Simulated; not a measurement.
The numbers below are computed, except where a source is named.
These are the eigenvalues of the occupied orbitals of an atom or ion with whole-number occupations (eV). Code: a radial shooting solver on a logarithmic mesh with Libxc functionals. Model: non-relativistic Kohn-Sham, TPSS, spin-polarised, spherical densities, point nucleus; meta-GGA in the generalised Kohn-Sham scheme.

1s down: -112304.0
1s up: -112304.0
2s up: -21714.53
2s down: -21712.86
2p up: -21112.29
2p down: -21111.05
3s up: -7349.154
3s down: -7348.569
3p up: -7062.389
3p down: -7061.731
3d up: -6533.843
3d down: -6532.572
4s up: -3405.183
4s down: -3402.101
4p up: -3271.102
4p down: -3267.934
4d up: -3030.120
4d down: -3026.793

Which element is it, and in what charge state? The configuration may be excited. Open shells, if any, are filled with parallel spins first.

Answer. Z = 96, curium, charge +51: Cm51+ in [Kr] 4d9. The list shows which subshells hold electrons but not how many an open one holds; the 1s level, -4127.1 hartree, gives Z - s = 90.9 by -(Z - s)^2/2, which with screening narrows Z to a few neighbours, and the depths of the outer levels then fix element, charge and occupations together.

The run behind this took 0.12 s on one thread (processor not recorded).
